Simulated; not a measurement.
Th25+, 65 electrons, occupied as [Kr] 4d10 4f14 5s2 5p3.

Method: Dirac Kohn-Sham, BLYP, spin-unpolarised, spherical densities, finite nucleus; open shells fill j = l - 1/2 first; Fermi nuclear charge, rms radius 5.7848 fm; computed with a radial shooting solver on a logarithmic mesh with Libxc functionals.

Energy parts (eV):
total: -714949.21
kinetic: 865926.19
electron-nucleus: -1794558.36
Hartree: 225567.94
exchange-correlation: -11884.97

Orbitals (lengths in bohr, moments of r in powers of bohr; <r^-3> diverges for s and p1/2; r(max) is where P^2 peaks):
| orbital | occ. | eigenvalue (eV) | <r^4> | <r^2> | r(max) | <r^-3> | small-component weight |
|---|---|---|---|---|---|---|---|
| 1s1/2 | 2 | -110313.4 | 2.204e-07 | 0.0002787 | 0.008453 | - | 1.21e-01 |
| 2s1/2 | 2 | -20950.27 | 0.00003021 | 0.004118 | 0.05020 | - | 2.84e-02 |
| 2p1/2 | 2 | -20231.30 | 0.00001735 | 0.002847 | 0.03601 | - | 2.86e-02 |
| 2p3/2 | 4 | -16796.05 | 0.00003165 | 0.004014 | 0.04468 | 32650 | 2.44e-02 |
| 3s1/2 | 2 | -5707.768 | 0.001073 | 0.02659 | 0.1415 | - | 9.73e-03 |
| 3p1/2 | 2 | -5377.244 | 0.0009115 | 0.02391 | 0.1310 | - | 9.69e-03 |
| 3p3/2 | 4 | -4588.712 | 0.001412 | 0.03004 | 0.1483 | 8039 | 8.46e-03 |
| 3d3/2 | 4 | -4054.835 | 0.0008976 | 0.02259 | 0.1142 | 1429 | 8.36e-03 |
| 3d5/2 | 6 | -3892.650 | 0.001019 | 0.02422 | 0.1188 | 1113 | 8.04e-03 |
| 4s1/2 | 2 | -1878.769 | 0.02160 | 0.1229 | 0.3146 | - | 3.53e-03 |
| 4p1/2 | 2 | -1729.717 | 0.02199 | 0.1226 | 0.3105 | - | 3.44e-03 |
| 4p3/2 | 4 | -1523.588 | 0.03247 | 0.1496 | 0.3439 | 2128 | 2.97e-03 |
| 4d3/2 | 4 | -1282.911 | 0.03381 | 0.1487 | 0.3316 | 354.8 | 2.77e-03 |
| 4d5/2 | 6 | -1244.297 | 0.03760 | 0.1571 | 0.3412 | 269.9 | 2.66e-03 |
| 4f5/2 | 6 | -928.3908 | 0.03811 | 0.1483 | 0.2903 | 66.69 | 2.34e-03 |
| 4f7/2 | 8 | -918.2764 | 0.03999 | 0.1522 | 0.2945 | 62.70 | 2.29e-03 |
| 5s1/2 | 2 | -832.0541 | 0.3055 | 0.4738 | 0.6376 | - | 1.30e-03 |
| 5p1/2 | 2 | -770.5213 | 0.3435 | 0.5001 | 0.6516 | - | 1.24e-03 |
| 5p3/2 | 1 | -710.7325 | 0.4661 | 0.5842 | 0.7093 | 635.7 | 1.11e-03 |
| 5d3/2 | 0 | -613.8842 | 0.5944 | 0.6536 | 0.7427 | 100.9 | 9.95e-04 |
| 5d5/2 | 0 | -602.9098 | 0.6411 | 0.6794 | 0.7589 | 77.69 | 9.69e-04 |
| 6s1/2 | 0 | -477.5459 | 2.503 | 1.378 | 1.140 | - | 6.43e-04 |

The highest occupied level is 5p3/2 at -710.73 eV. Summed over all electrons, <r^2> = 7.754 bohr^2, which gives a Langevin (diamagnetic) susceptibility term of -6.14 x 10^-6 cm^3/mol. The density falls to 0.001 e/bohr^3 at r = 1.52 bohr. The electron density at the nucleus is 5.22e+06 e/bohr^3.

Run time: the run behind this took 0.15 s (wall time) on one thread (processor not recorded).
